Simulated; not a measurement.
Values are calculated unless marked as measured or tabulated.
The lanthanum ion La9+, configuration [Kr] 4d9 5s2 5p1 (not the ground configuration). Level of theory: scalar-relativistic Kohn-Sham, r2SCAN, spin-polarised, spherical densities, finite nucleus; open shells are filled with parallel spins first (spin-orbit coupling, left out, can overturn this in heavy ions); meta-GGA in the generalised Kohn-Sham scheme; Fermi nuclear charge, rms radius 4.855 fm (a radial shooting solver on a logarithmic mesh with Libxc functionals).

Unscreened Slater integrals over Kohn-Sham orbitals (hartree). They are taken over the spin-up orbitals.

integral      value
F0(5p,5p)   0.60066
F2(5p,5p)   0.32846
F0(5p,5s)   0.62292
G1(5p,5s)   0.42700
F0(5p,4d)   0.73175
F2(5p,4d)   0.24042
G1(5p,4d)  0.071453
G3(5p,4d)  0.071300
F0(5p,4p)   0.74152
F2(5p,4p)   0.22461
G0(5p,4p)  0.047028
G2(5p,4p)  0.061982
F0(5s,5s)   0.64918
F0(5s,4d)   0.77956
G2(5s,4d)  0.093736
F0(5s,4p)   0.79078
G1(5s,4p)  0.068107
F0(4d,4d)    1.2084
F2(4d,4d)   0.61928
F4(4d,4d)   0.41588
F0(4d,4p)    1.2567
F2(4d,4p)   0.64856
G1(4d,4p)   0.82411
G3(4d,4p)   0.51711
F0(4p,4p)    1.3128
F2(4p,4p)   0.69193

Derived for the open shells (J is the average intra-shell exchange parameter used in DFT+U). 4d: Racah B = F2/49 - 5 F4/441 = 0.007923 hartree, C = 35 F4/441 = 0.03301 hartree, C/B = 4.17, F4/F2 = 0.672, J = (F2 + F4)/14 = 0.07394 hartree. 5p: J = F2/5 = 0.06569 hartree.

The run behind this took 0.13 s of wall time on one thread (processor not recorded).
